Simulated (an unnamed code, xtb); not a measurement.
Species: C₄H₁₂Ti (charge 0, singlet). SMILES: [Ti]([CH3])([CH3])([CH3])[CH3]

Atoms: Ti1, C2, H3, H4, H5, C6, H7, H8, H9, C10, H11, H12, H13, C14, H15, H16, H17. Bonds: Ti1-C2, Ti1-C6, Ti1-C10, Ti1-C14, C2-H3, C2-H4, C2-H5, C6-H7, C6-H8, C6-H9, C10-H11, C10-H12, C10-H13, C14-H15, C14-H16, C14-H17.

Optimised bond lengths (Å) and angles (degrees) at several levels: GFN-FF with xtb; SVWN5/def2-TZVP with the unnamed code; r2SCAN/def2-TZVP with the unnamed code; B3LYP-D3(BJ)/def2-TZVP with the unnamed code; wB97X-V/def2-TZVP with the unnamed code.

```csv
coordinate,GFN-FF,SVWN5/def2-TZVP,r2SCAN/def2-TZVP,B3LYP-D3(BJ)/def2-TZVP,wB97X-V/def2-TZVP
Ti1-C2,2.006,2.041,2.071,2.076,(withheld)
C2-H3,1.087,1.105,1.096,1.095,(withheld)
C2-Ti1-C6,109.5,109.4,109.4,109.4,109.5
C2-Ti1-C10,109.5,109.5,109.5,109.4,109.5
```

Fill in the missing entries.


- Ti1-C2, wB97X-V/def2-TZVP: 2.066
- C2-H3, wB97X-V/def2-TZVP: 1.097
